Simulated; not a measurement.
Species: Se I. Configuration: [Ar] 3d10 4s2 4p4.

Calculated with a radial shooting solver on a logarithmic mesh with Libxc functionals: scalar-relativistic Kohn-Sham, PBE, spin-polarised, spherical densities, point nucleus; open shells are filled with parallel spins first.

Energy parts (eV):
| part | energy |
|---|---|
| total | -66123.427 |
| kinetic | 67474.402 |
| electron-nucleus | -159411.508 |
| Hartree | 28203.809 |
| exchange-correlation | -2390.131 |

Orbitals (lengths in bohr, moments of r in powers of bohr; <r^-3> diverges for s and p1/2):
[
 {"orbital": "1s up", "occ.": "1", "eigenvalue (eV)": "-12505.04", "<r^4>": "0.00001763", "<r^-3>": "-"},
 {"orbital": "1s down", "occ.": "1", "eigenvalue (eV)": "-12504.94", "<r^4>": "0.00001763", "<r^-3>": "-"},
 {"orbital": "2s up", "occ.": "1", "eigenvalue (eV)": "-1607.076", "<r^4>": "0.003546", "<r^-3>": "-"},
 {"orbital": "2s down", "occ.": "1", "eigenvalue (eV)": "-1607.029", "<r^4>": "0.003546", "<r^-3>": "-"},
 {"orbital": "2p up", "occ.": "3", "eigenvalue (eV)": "-1413.510", "<r^4>": "0.002581", "<r^-3>": "1227"},
 {"orbital": "2p down", "occ.": "3", "eigenvalue (eV)": "-1413.422", "<r^4>": "0.002580", "<r^-3>": "1227"},
 {"orbital": "3s up", "occ.": "1", "eigenvalue (eV)": "-213.4343", "<r^4>": "0.2301", "<r^-3>": "-"},
 {"orbital": "3s down", "occ.": "1", "eigenvalue (eV)": "-213.3103", "<r^4>": "0.2297", "<r^-3>": "-"},
 {"orbital": "3p up", "occ.": "3", "eigenvalue (eV)": "-152.9093", "<r^4>": "0.2850", "<r^-3>": "174.0"},
 {"orbital": "3p down", "occ.": "3", "eigenvalue (eV)": "-152.7691", "<r^4>": "0.2837", "<r^-3>": "174.0"},
 {"orbital": "3d up", "occ.": "5", "eigenvalue (eV)": "-53.0822", "<r^4>": "0.5678", "<r^-3>": "19.91"},
 {"orbital": "3d down", "occ.": "5", "eigenvalue (eV)": "-52.8865", "<r^4>": "0.5528", "<r^-3>": "19.97"},
 {"orbital": "4s up", "occ.": "1", "eigenvalue (eV)": "-17.9063", "<r^4>": "22.45", "<r^-3>": "-"},
 {"orbital": "4s down", "occ.": "1", "eigenvalue (eV)": "-16.3546", "<r^4>": "22.96", "<r^-3>": "-"},
 {"orbital": "4p up", "occ.": "3", "eigenvalue (eV)": "-7.1171", "<r^4>": "68.37", "<r^-3>": "11.26"},
 {"orbital": "4p down", "occ.": "1", "eigenvalue (eV)": "-5.6047", "<r^4>": "83.01", "<r^-3>": "10.97"}
]

The highest occupied level is 4p down at -5.605 eV. The density falls to 0.001 e/bohr^3 at r = 4.27 bohr. Spin moment in Bohr magnetons: 2. For comparison, the ionisation energy in NIST's Atomic Spectra Database is 9.752 eV (measured). In exact Kohn-Sham theory the highest level is minus the ionisation energy, but local and semilocal functionals leave it too shallow, through self-interaction and a potential that decays too fast; potentials with the right tail come closer.

Run time: the calculation behind this needed 0.25 s of wall time on one thread (processor not recorded).
